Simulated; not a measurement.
Values are calculated unless marked as measured or tabulated.
Task: These are the eigenvalues of the occupied orbitals of an atom or ion with whole-number occupations (eV). Code: a radial shooting solver on a logarithmic mesh with Libxc functionals. Model: scalar-relativistic Kohn-Sham, r2SCAN, spin-polarised, spherical densities, finite nucleus; meta-GGA in the generalised Kohn-Sham scheme; Fermi nuclear charge, rms radius of each element as measured or else 0.836 A^(1/3) + 0.57 fm.

| orbital | eigenvalue |
|---|---|
| 1s up | -160392.9 |
| 1s down | -160391.9 |
| 2s up | -33663.76 |
| 2s down | -33663.50 |
| 2p up | -27075.43 |
| 2p down | -27074.86 |
| 3s up | -10748.98 |
| 3s down | -10748.57 |
| 3p up | -8953.386 |
| 3p down | -8952.889 |
| 3d up | -7703.200 |
| 3d down | -7702.672 |
| 4s up | -4574.266 |
| 4s down | -4573.398 |
| 4p up | -3942.419 |
| 4p down | -3941.723 |
| 4d up | -3447.811 |
| 4d down | -3446.941 |
| 5s up | -2433.872 |
| 5s down | -2429.452 |
| 5p up | -2169.016 |
| 5p down | -2164.357 |

Which element is it, and in what charge state? The configuration may be excited. Open shells, if any, are filled with parallel spins first.

Result: Z = 104, rutherfordium, charge +51: Rf51+ in [Kr] 4d10 5s2 5p5. The list shows which subshells hold electrons but not how many an open one holds; the 1s level, -5894.3 hartree, gives Z - s = 108.6 by -(Z - s)^2/2, which with screening and relativity narrows Z to a few neighbours, and the depths of the outer levels then fix element, charge and occupations together.

Cost: the calculation behind this took 0.2 s of wall time on one thread (processor not recorded).
